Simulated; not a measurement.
The numbers below are computed, except where a source is named.
Exchange energies: the exact (Fock) value of the Kohn-Sham orbitals and density-functional approximations, in hartree. Species: Au [Xe] 4f14 5d10 6s1; Cm+ [Rn] 5f7 7s2; Pu61+ [Ar] 3d10 4s2 4p3; Lr2+ [Rn] 5f14 7s1; Br2+ [Ar] 3d10 4s2 4p3. Level of theory: non-relativistic Kohn-Sham, LDA (Slater exchange, Perdew-Wang correlation), spin-polarised, spherical densities, point nucleus (a radial shooting solver on a logarithmic mesh with Libxc functionals). Every spin shell is full or empty, so the densities are truly spherical. Functionals are evaluated on that one density, not self-consistently.

| functional | Au | Cm+ | Pu61+ | Lr2+ | Br2+ |
|---|---|---|---|---|---|
| exact | -337.981 | -462.086 | -304.605 | -519.379 | -88.9255 |
| LDA | -325.23 | -445.93 | -289.74 | -501.98 | -83.989 |
| B88 | -338.36 | -462.37 | -304.67 | -519.82 | -89.037 |
| revPBE | -337.26 | -460.91 | -303.78 | -518.20 | -88.782 |
| RPBE | -337.38 | -461.04 | -303.94 | -518.33 | -88.846 |
| WC | -336.03 | -459.46 | -301.88 | -516.66 | -88.102 |
| AM05 | -325.89 | -446.69 | -290.97 | -502.79 | -84.403 |
| SOGGA | -332.01 | -454.37 | -297.65 | -511.12 | -86.693 |
| EV93 | -336.40 | -459.54 | -304.04 | -516.59 | -89.004 |
| revTPSS | -335.07 | -457.99 | -301.57 | -514.95 | -88.260 |
| SCAN | -338.28 | -462.12 | -304.83 | -519.44 | -89.179 |
| r2SCAN | -337.49 | -461.04 | -303.97 | -518.26 | -88.940 |
| Tao-Mo | -335.30 | -458.28 | -301.92 | -515.25 | -88.384 |
| MVS | -338.32 | -462.22 | -304.36 | -519.61 | -88.987 |

Time and hardware: 5 timed runs behind this needed 0.15 to 0.34 s of wall time each (median 0.28 s), on one thread (processor not recorded).
